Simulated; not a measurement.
The same path of Cl₂H₂Sn (5 atoms, charge 0, multiplicity 1) was run twice with different band settings. Lost on the way: Sn1–H2, Sn1–H3. Made: H2–H3.

All numbers below come from an electronic-structure code, RKS PBE-D4/def2-SVP.

Relaxed end points:

```xyz
5
Properties=species:S:1:pos:R:3
Sn 0.133 -0.156 -0.046
H -0.021 -1.691 0.715
H 1.398 0.077 -1.188
Cl -1.911 0.308 -1.139
Cl 0.401 1.461 1.657
```

```xyz
5
Properties=species:S:1:pos:R:3
Sn -0.051 1.378 -0.530
H 0.605 -1.576 -0.449
H 1.353 -1.520 -0.277
Cl -2.065 0.042 -0.599
Cl 0.158 1.676 1.854
```

Common settings: movable images 7; climbing image yes; spring 5.0 eV/Å²; start path through a guess of the saddle point; force threshold 0.05 eV/Å; iteration limit 60; end points relaxed.

| run | optimiser | largest step |
| --- | --- | --- |
| 1 | quadratic models (default) | default |
| 2 | lbfgs | 0.02 Å |

**Question.** What does each run give, and how far can it be trusted?

**Answer.** Run 1: converged after 11 iterations, highest image 2.365 eV above the first end. Neighbouring images differ by up to 1.5 eV, so the band resolves the path poorly. A vibrational analysis at the climbing image gives one clearly imaginary mode, 1252i cm⁻¹: a first-order saddle point.
Run 2: converged after 56 iterations, highest image 2.365 eV above the first end. Neighbouring images differ by up to 1.6 eV, so the band resolves the path poorly. Another band between the same ends (7 images) ends at a top of the same energy, where a vibrational analysis finds 1 clearly imaginary mode.
The orbitals stay closed-shell, which can raise the energy where a bond breaks towards radicals; this wasn't checked here.

Wall times: PBE-D4/def2-SVP relaxation (2 runs, 5 atoms), 12 to 13 s each; PBE-D4/def2-SVP vibrational analysis, 35 s; PBE-D4/def2-SVP path search (2 runs, 5 atoms), 2.5 to 11 min each. They ran on one thread (processor not recorded). Launch command: `dft run input.yaml --threads 1 --pin off --max-ram 2048MiB --backend cpu --events-out ev --progress --plain --runs-dir out`. Each time covers all that its run computed. The program was a development build.
